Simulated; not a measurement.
Kinetic energies: the exact non-interacting value of the Kohn-Sham orbitals and orbital-free approximations, in hartree. Species: Sm55+ [He] 2s2 2p3; Rg [Rn] 5f14 6d10 7s1; Be3+ 1s1. Calculated with a radial shooting solver on a logarithmic mesh with Libxc functionals: non-relativistic Kohn-Sham, r2SCAN, spin-polarised, spherical densities, point nucleus; meta-GGA in the generalised Kohn-Sham scheme. Every spin shell is full or empty, so the densities are truly spherical. Functionals are evaluated on that one density, not self-consistently.

\begin{tabular}{lrrr}
functional & Sm55+ & Rg & Be3+ \\ \hline
exact & 5981.40 & 40075.5 & 8.00016 \\
Thomas-Fermi & 5508.6 & 38417 & 7.3357 \\
TF + vW & 9525.7 & 51122 & 15.336 \\
TF + vW/5 & 6312.0 & 40958 & 8.9357 \\
APBEK & 5982.1 & 40099 & 8.1714 \\
Perdew 92 & 5955.8 & 39831 & 8.2264 \\
Thakkar & 5968.8 & 39734 & 8.1995 \\
LKT & 8131.7 & 45722 & 13.014 \\
DePristo-Kress & 5954.1 & 39998 & 8.2388 \\
Ernzerhof & 6029.1 & 39899 & 8.5396 \\
\end{tabular}

Cost: 3 timed runs behind this took 0.08 to 0.49 s of wall time each, on one thread (processor not recorded).
